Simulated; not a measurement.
Species: Ca II. Configuration: [Ne] 3s2 3p5.75 4s1.25 (fractional occupations, a model configuration).

Calculated with a radial shooting solver on a logarithmic mesh with Libxc functionals: non-relativistic Kohn-Sham, TPSS, spin-unpolarised, spherical densities, point nucleus; meta-GGA in the generalised Kohn-Sham scheme.

Energy parts (eV):
total: -18425.083
kinetic: 18407.117
electron-nucleus: -43448.088
Hartree: 7589.594
exchange-correlation: -973.706

Orbitals (lengths in bohr, moments of r in powers of bohr; r(90%) holds 90 % of the orbital's charge):
| orbital | occ. | eigenvalue (eV) | r(90%) | <r^4> |
|---|---|---|---|---|
| 1s | 2 | -3948.404 | 0.138 | 0.0001652 |
| 2s | 2 | -422.4403 | 0.569 | 0.04458 |
| 2p | 6 | -344.8512 | 0.541 | 0.03706 |
| 3s | 2 | -56.1579 | 1.72 | 3.789 |
| 3p | 5.75 | -36.9580 | 1.93 | 5.966 |
| 3d | 0 | -9.5479 | 3.19 | 47.44 |
| 4s | 1.25 | -9.2982 | 5.23 | 317.3 |
| 4p | 0 | -6.2009 | 6.37 | 691.0 |

The highest occupied level is 4s at -9.298 eV. The configuration is held as typed, so some empty levels lie below it. The electron density at the nucleus is 5326 e/bohr^3. Summed over all electrons, <r^2> = 32.88 bohr^2, which gives a Langevin (diamagnetic) susceptibility term of -26 x 10^-6 cm^3/mol. Virial ratio -V/T = 2.00098. The density falls to 0.001 e/bohr^3 at r = 4.49 bohr.

Cost: the calculation behind this took 0.11 s (wall time) on one thread (processor not recorded).
